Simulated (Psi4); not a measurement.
Input for Psi4:
```
memory 2 GB

molecule {
0 2
  C     0.01137253    0.00043044    0.89107543
  C     0.06264617   -0.66008582   -0.41729858
  C     0.04247067    0.66144996   -0.41767946
  H    -0.79304238   -0.01164344    1.60888743
  H     0.07098274   -1.56700412   -0.97228411
  H     0.02312338    1.56788010   -0.97318762
}

set basis cc-pvdz
set reference uhf
set freeze_core true
set mp2_type conv
set scf_type pk
set puream true
set d_convergence 1e-8

energy('ccsd(t)')
print_variables()
```

### Question
Give the number of basis functions at the level Psi4 1.11 with CCSD(T)/cc-pVDZ.

### Answer
57

### Question
Estimate the coupled-cluster correlation energy (without the perturbative part) that CCSD(T)/cc-pVDZ returns for this input.

### Answer
-0.3965 Eh

### Question
Predict the SCF-reference <S^2> from CCSD(T)/cc-pVDZ.

### Answer
0.760

These values belong to the state on which the SCF converged, which isn't shown to be the lowest.
